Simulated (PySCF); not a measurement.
PBE against PBE0 for molecules with a metal or metalloid centre: HOMO–LUMO gap of the Kohn–Sham levels.

Values in eV, from PySCF. Where two bases are given, the first is that of PBE. PBE0 is a level with its own limits.

```json
[
 {"system": "C[SiH](C)C#C[SiH](Cl)Cl singlet", "basis": "def2-TZVP", "PBE": "5.24", "PBE0": "7.32", "PBE − PBE0": "-2.08"},
 {"system": "Ge(Et)(OH)2(NH2) singlet", "basis": "def2-TZVP", "PBE": "5.34", "PBE0": "7.72", "PBE − PBE0": "-2.39"},
 {"system": "Sn(H)(NH2)3 singlet", "basis": "def2-TZVP", "PBE": "4.76", "PBE0": "7.12", "PBE − PBE0": "-2.36"},
 {"system": "Sn(Br)2(Et)2 singlet", "basis": "def2-SVP", "PBE": "3.97", "PBE0": "5.97", "PBE − PBE0": "-2.00"},
 {"system": "Bi(OH)(OMe)2 singlet", "basis": "def2-TZVP", "PBE": "4.32", "PBE0": "6.58", "PBE − PBE0": "-2.25"},
 {"system": "O[Si](O)(O)N[Si](O)(O)O singlet", "basis": "def2-TZVP", "PBE": "5.65", "PBE0": "8.08", "PBE − PBE0": "-2.43"},
 {"system": "Pb(SiH3)2 singlet", "basis": "def2-TZVP", "PBE": "1.62", "PBE0": "3.22", "PBE − PBE0": "-1.60"},
 {"system": "Al(F)(nPr)2 singlet", "basis": "def2-SVP", "PBE": "4.83", "PBE0": "6.89", "PBE − PBE0": "-2.05"},
 {"system": "Al(H)2(OMe) singlet", "basis": "def2-TZVP", "PBE": "4.77", "PBE0": "6.98", "PBE − PBE0": "-2.21"},
 {"system": "F[SiH2]C[SiH3] singlet", "basis": "def2-TZVP", "PBE": "6.87", "PBE0": "9.04", "PBE − PBE0": "-2.17"},
 {"system": "CB(C)N[SiH2]N singlet", "basis": "def2-SVP", "PBE": "5.85", "PBE0": "8.30", "PBE − PBE0": "-2.45"},
 {"system": "Al(H)2(NEtMe) singlet", "basis": "def2-TZVP", "PBE": "3.73", "PBE0": "5.66", "PBE − PBE0": "-1.92"},
 {"system": "In(Me)3(OMe2) singlet", "basis": "def2-SVP", "PBE": "4.98", "PBE0": "6.92", "PBE − PBE0": "-1.94"},
 {"system": "Ga(OMe)2(SiH3) singlet", "basis": "def2-TZVP", "PBE": "4.50", "PBE0": "6.81", "PBE − PBE0": "-2.31"},
 {"system": "Al(Me)2(OH)(MeCN) singlet", "basis": "def2-SVP", "PBE": "3.26", "PBE0": "5.63", "PBE − PBE0": "-2.37"},
 {"system": "B(Me)(OEt)2 singlet", "basis": "def2-SVP", "PBE": "6.97", "PBE0": "9.55", "PBE − PBE0": "-2.58"},
 {"system": "B(CCH)2(F) singlet", "basis": "def2-TZVP", "PBE": "3.94", "PBE0": "6.04", "PBE − PBE0": "-2.10"},
 {"system": "Ge(Cl)(Br)3 singlet", "basis": "def2-TZVP", "PBE": "3.88", "PBE0": "6.05", "PBE − PBE0": "-2.17"},
 {"system": "B(Me)2(OAc) singlet", "basis": "def2-TZVP", "PBE": "4.62", "PBE0": "7.34", "PBE − PBE0": "-2.72"},
 {"system": "Bi(F)(Me)2 singlet", "basis": "def2-TZVP", "PBE": "4.15", "PBE0": "6.01", "PBE − PBE0": "-1.86"},
 {"system": "Ge(H)(Cl)2(NH2) singlet", "basis": "def2-TZVP", "PBE": "5.18", "PBE0": "7.68", "PBE − PBE0": "-2.50"},
 {"system": "Bi(Me)2(OMe) singlet", "basis": "def2-TZVP", "PBE": "4.05", "PBE0": "6.31", "PBE − PBE0": "-2.26"},
 {"system": "C[SiH2]/C=C/[SiH](Cl)Cl singlet", "basis": "def2-TZVP", "PBE": "4.86", "PBE0": "7.02", "PBE − PBE0": "-2.16"},
 {"system": "Cd(F)(Cl) singlet", "basis": "def2-TZVP", "PBE": "4.45", "PBE0": "6.79", "PBE − PBE0": "-2.34"}
]
```

Task: What do these rows say about the size and sign of the difference from PBE0?

Result: The mean difference from PBE0 is -2.22 eV (median -2.23) and the mean absolute one 2.22 eV (median 2.23); PBE lies above in 0 and below in 24 of 24 cases. It is closest for Pb(SiH3)2 singlet (-1.60), Bi(F)(Me)2 singlet (-1.86), Al(H)2(NEtMe) singlet (-1.92) and furthest off for B(Me)2(OAc) singlet (-2.72), B(Me)(OEt)2 singlet (-2.58), Ge(H)(Cl)2(NH2) singlet (-2.50).
